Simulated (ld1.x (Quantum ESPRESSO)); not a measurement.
## Building the PAW potential for Ag (Z = 47) (LDA (PZ), scalar-relativistic).

```
Element                 : silver (Ag)
Generator               : ld1.x (Quantum ESPRESSO) 7.5
Type                    : PAW
Functional              : LDA (PZ)
Relativity              : scalar-relativistic
Frozen core             : [Ar] 3d10 4s2
Valence charge          : 17
Reference configuration : 4p6 4d10 5s1 5p0
Partial waves           : 5s (bound): rcut 2.00, rcutus 2.70 bohr; 5s channel at 1 Ry: rcut 2.00, rcutus 2.70 bohr; 4p (bound): rcut 1.35, rcutus 1.60 bohr; 5p (bound, empty): rcut 1.35, rcutus 1.60 bohr; 4d (bound): rcut 1.25, rcutus 1.50 bohr; 4d channel at 3.3 Ry: rcut 1.25, rcutus 1.50 bohr
Local potential         : all-electron potential smoothed inside 2.10 bohr (lloc = -2)
Core correction         : Bessel-smoothed model core, default radius (core density twice the valence density)
Augmentation charge     : BESSEL, radius 1.40 bohr
```

All-electron outer shells of the reference configuration (LDA (PZ), scalar-relativistic, ld1.x):

| shell | level (eV) | outermost node (bohr) | outermost maximum (bohr) |
| --- | --- | --- | --- |
| 3d | -358.91 | – | 0.27 |
| 4s | -95.08 | 0.44 | 0.82 |
| 4p | -58.67 | 0.44 | 0.87 |
| 4d | -7.66 | 0.43 | 1.04 |
| 5s | -4.72 | 1.11 | 2.49 |
| 5p | -0.85 | 1.25 | 3.67 |

Q: Estimate the cutoffs (Ry, on a coarse ladder) from which the occupation-weighted sum of valence levels, in a spherical-Bessel basis at the reference potential, stays within 10 and 1 mRy of its value at 400 Ry.

A: 50 Ry and 90 Ry.

Q: Does the potential have ghost states?

A: No extra level below or beside the all-electron valence levels (s, p, d, f tested).

Q: Is the overlap operator S = 1 + Σ q|β⟩⟨β| positive definite (Bessel basis up to 400 Ry)?

A: Yes: its lowest eigenvalue is 0.10 (p channel).

Q: Which valence shell sets the plane-wave cutoff?

A: 4d: its level needs 50 Ry to come within 1 mRy, against 35 Ry for 4p.

Its largest configuration-test error is -42 meV (4p5 4d10 5s1 5p0). Test run stopped at test 6 of 9 (negative rho), 1 before it not solved. Not counted: 4p6 4d8 5s0 5p0 (solver errors, printed error -2306 eV).

Cost: the calculation behind this took 1.8 s on one thread (processor not recorded).
